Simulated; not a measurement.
Calculated with an electronic-structure code (gas phase, PBE0-D4/def2-TZVP geometries, no zero-point term in ΔE). CCSD(T)/CBS adds triple-zeta CCSD(T) − MP2 to the extrapolated MP2 energy (def2 sets, frozen cores). DFT in def2-TZVPP. One conformer a species, not always the lowest.

Reaction (ligand exchange at the Si–C bond): `NCC[SiH2]F` + `OCF` → `FCO[SiH2]F` + `CCN`

Question: Is it downhill or uphill in electronic energy at CCSD(T)/CBS, and by how much? (Best estimate.)

Answer: Computed: Downhill: ΔE = -24.9 kcal/mol.

Question: What do these levels give: LDA (SPW92), revPBE-D4, B97M-V, CAM-B3LYP-D4, ωB97X-V, B2PLYP, r2SCAN, r2SCANh, HF/def2-TZVPP, CCSD(T)/def2-TZVPP, SCS-MP2/def2-QZVPP, MP2/CBS(def2)? (Best estimate.)

Answer: the program gave: LDA (SPW92) -22.3, revPBE-D4 -21.9, B97M-V -25.3, CAM-B3LYP-D4 -26.2, ωB97X-V -24.7, B2PLYP -26.1, r2SCAN -25.0, r2SCANh -25.1, HF/def2-TZVPP -29.3, CCSD(T)/def2-TZVPP -25.1, SCS-MP2/def2-QZVPP -26.2, MP2/CBS(def2) -25.2 kcal/mol.

Question: What do rigid-rotor, harmonic-oscillator terms from PBE0-D4/def2-TZVP frequencies (298.15 K, 1 bar) make of the CCSD(T)/CBS value? (Best estimate.)

Answer: Computed: ΔZPE = +0.3 kcal/mol, ΔH = -24.7 kcal/mol, ΔS = 5 J/(mol·K), ΔG = -25.0 kcal/mol. Modes under 50 cm⁻¹ make the entropy rough.

Largest T1 diagnostic among the species: 0.012.

In def2-TZVPP, CCSD(T) changes the Hartree–Fock value by +4.2 kcal/mol (the triples alone add +0.5 kcal/mol) and MP2 changes it by +3.9 kcal/mol. From BLYP to BHLYP (50 % exact exchange), in def2-TZVPP and without D4, ΔE moves by −1.9 kcal/mol. Leaving LDA and LC-ωPBE aside and taking each functional with its dispersion term where it has one, the values, not all of them listed here, spread over 5.0 kcal/mol, from BHLYP-D4 to revPBE-D4.

Wall times of runs on species here (6 to 13 atoms): revPBE-D4/def2-TZVPP single point (4 runs), 0.7 to 1.9 s each; PBE0-D4/def2-TZVPP single point (4 runs), 0.9 to 2.8 s each; B3LYP-D4/def2-TZVPP single point (4 runs), 1.1 to 7 s each; wB97X-V/def2-TZVPP single point (4 runs), 2.6 to 7.5 s each; PBE0-D4/def2-TZVP relaxation (4 runs), 6.5 to 35 s each; PBE0-D4/def2-TZVP vibrational analysis (4 runs), 24 s to 2.9 min each. They ran on 2 to 4 threads of Arm Neoverse V1 or Arm Neoverse V2 (where recorded). Some hosts were shared, and the program was a development build.
